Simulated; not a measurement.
CH4Si, SMILES `C[SiH]` (lower singlet) (charge 0, multiplicity 1). This singlet lies 0.99 eV below the relaxed triplet at the level frozen-core CCSD(T)/cc-pVTZ.

Cartesian coordinates (Å):
```xyz
6

C     -0.5227    -0.0870    -0.0315
Si     1.2571    -0.7185    -0.2526
H     -0.6754     0.8109    -0.6430
H     -1.2824    -0.8236    -0.2923
H     -0.6796     0.2326     1.0060
H      1.9031     0.5855     0.2134
```
Charge 0, spin multiplicity 1.

The restricted HF start is unstable towards unrestricted orbitals.

Give the natural occupations of the active orbitals, the CASSCF energy and the corrected energy for frozen-core SC-NEVPT2@CASSCF(2e,2o)/cc-pVTZ // B3LYP-D3(BJ)/def2-TZVP.


| Item | Value |
|---|---|
| natural occupations | 1.90, 0.10 |
| CASSCF energy | -329.1138 Ha |
| corrected energy | -329.3791 Ha |
